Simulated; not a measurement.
A run for the program: R-r2SCAN/def2-TZVPP on F4Ti (SMILES [F][Ti]([F])([F])[F]).

Input:
```yaml
crystal:
  periodic: [false, false, false]
  atoms:
    - {symbol: F, position_ang: [1.68508551, -0.38635154, -0.14270946]}
    - {symbol: Ti, position_ang: [0.00001990, -0.00000017, -0.00001959]}
    - {symbol: F, position_ang: [-0.24001546, 1.68069643, -0.35599137]}
    - {symbol: F, position_ang: [-0.53410660, -0.33060834, 1.61691625]}
    - {symbol: F, position_ang: [-0.91088335, -0.96373638, -1.11829584]}
basis:
  gaussian:
    orbitals: def2-TZVPP
hamiltonian:
  xc: {name: r2SCAN}
scf: {lower_state_search: off}
```

Output:

```
WARN dft: RAYON_NUM_THREADS=8 ignored (pool sized by the plan → 8); use --threads N
Functional definition: r2SCAN
these checks for a lower state are left out or cut short: stability, starts, cluster_reference, orbital_swaps, neighbouring_geometries, increment
integrals: 0.11 GiB planned
1056 factors; their error is unknown
mean field: 0.78 GiB planned
mean field evaluation 1: about -33984.1621 eV, gradient 7.3e1 eV
mean field evaluation 2: about -33809.6915 eV, gradient 4.0e2 eV
mean field evaluation 4: about -33990.8594 eV, gradient 1.4e1 eV
mean field evaluation 8: about -33991.1950 eV, gradient 1.2e-1 eV
mean field evaluation 16: about -33991.1893 eV, gradient 2.5e-5 eV
mean field -33991.18929959 eV, -1249.1531667042 hartree, gradient 1.5e-6 eV, S^2 0.000000; 0 other end points of the search recorded, 0 dependent functions left out
reference -33991.18931829 eV, -1249.1531673917 hartree; 29, 29 occupied and 159, 159 virtual orbitals, 1056 factors
Total energy: -33991.18931829 eV, -1249.1531673917 hartree
Checks for a lower state left out: stability, starts, cluster_reference, orbital_swaps, neighbouring_geometries, increment
```

The calculation finished and met its thresholds.

Cost: roughly 5 core-seconds.
